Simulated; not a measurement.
Problem. These are the eigenvalues of the occupied orbitals of an atom or ion with whole-number occupations (eV). All-electron calculation, scalar-relativistic Kohn-Sham, exchange-only LDA, spin-polarised, spherical densities, point nucleus. Program: a radial shooting solver on a logarithmic mesh with Libxc functionals.

orbital  eigenvalue
1s        -158237.0
2s        -31124.71
2p        -24439.99
3s        -8180.529
3p        -6377.608
3d        -5125.281
4s        -2255.526
4p        -1671.135
4d        -1194.186
4f        -724.0961
5s        -563.4507
5p        -373.3064
5d        -206.4580
6s        -115.1190
6p         -70.1789
5f         -54.6399

Which element is it, and in what charge state? The configuration may be excited. Open shells, if any, are filled with parallel spins first.

Solution. Z = 104, rutherfordium, charge +4: Rf4+ in [Rn] 5f14. The list shows which subshells hold electrons but not how many an open one holds; the 1s level, -5815.1 hartree, gives Z - s = 107.8 by -(Z - s)^2/2, which with screening and relativity narrows Z to a few neighbours, and the depths of the outer levels then fix element, charge and occupations together.

Run time: the calculation behind this needed 0.49 s (wall time) on one thread (processor not recorded).
